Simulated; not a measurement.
`BB(C)C` → `C[B]C`• + `[BH2]`• at 700 K and 1 bar (homolysis of the B–B bond).

Program: an electronic-structure code. Geometries: PBE0-D4/def2-TZVP. ΔE: electronic, gas phase. CCSD(T)/CBS is the MP2 limit (def2-TZVPP, def2-QZVPP) plus CCSD(T) − MP2 in def2-TZVPP, frozen cores. This one scheme is used for every species. Open shells (•) are unrestricted, without spin–orbit coupling.

```
 species  CCSD(T)/CBS energy (Eh)  H − E (kJ/mol)  S (J/(mol·K))
`BB(C)C`               -130.47941           331.3          440.2
`C[B]C`•               -104.43815           250.9          381.9
`[BH2]`•                -25.87431            63.2          226.2
```

H − E and S are ideal-gas, rigid-rotor, harmonic terms from PBE0-D4/def2-TZVP, for one conformer and one mirror image of each species, with the whole ground term of open shells counted as degenerate. 1 Eh = 2625.50 kJ/mol, R = 8.31446 J/(mol·K).

Q: By hand: ΔE, ΔH, ΔS and ΔG.

A: ΔE = (-104.43815) + (-25.87431) − (-130.47941) = 0.16695 Eh = 438.3 kJ/mol. Δ(H − E) = 250.9 + 63.2 − 331.3 = -17.2, so ΔH = 421.1 kJ/mol. ΔS = 381.9 + 226.2 − 440.2 = 167.9 J/(mol·K). ΔG = 421.1 − 700 × (167.9)/1000 = 303.6 kJ/mol.

Q: By hand: the equilibrium constant, and the temperature at which ΔG would vanish if ΔH and ΔS stayed fixed.

A: log₁₀ K = −ΔG/(RT ln 10) = -22.7. ΔG = 0 at ΔH/ΔS = 2508 K, far beyond where these terms or the molecules hold.

The number of gas molecules changes by +1, which sets the sign of ΔS. A doubt of 5 kJ/mol in ΔE shifts log₁₀ K by 0.4 here. Other conformers and mirror images would add mixing entropy, several J/(mol·K) or more a flexible species. These are equilibria of isolated gas molecules and say nothing of rates. Largest T1 diagnostic: 0.012 (customary marks: 0.02 for closed shells, 0.045 for open ones).

Wall-clock times of runs on species here (3 to 12 atoms): PBE0-D4/def2-TZVPP single point (3 runs), 0.81 to 3.9 s each on 2 threads; CCSD(T)/def2-QZVPP single point (2 runs), 5.5 to 21 s each on 2 threads, plus one NVIDIA H100 GPU for one of the runs; PBE0-D4/def2-TZVP relaxation (3 runs), 2.3 to 22 s each on 2 threads; PBE0-D4/def2-TZVP vibrational analysis (3 runs), 1.7 s to 2.4 min each on 2 threads. They ran on AMD EPYC 7R13 or Arm Neoverse V2 (where recorded). Some hosts and some GPUs were shared, so the times are rough. The program was a development build.
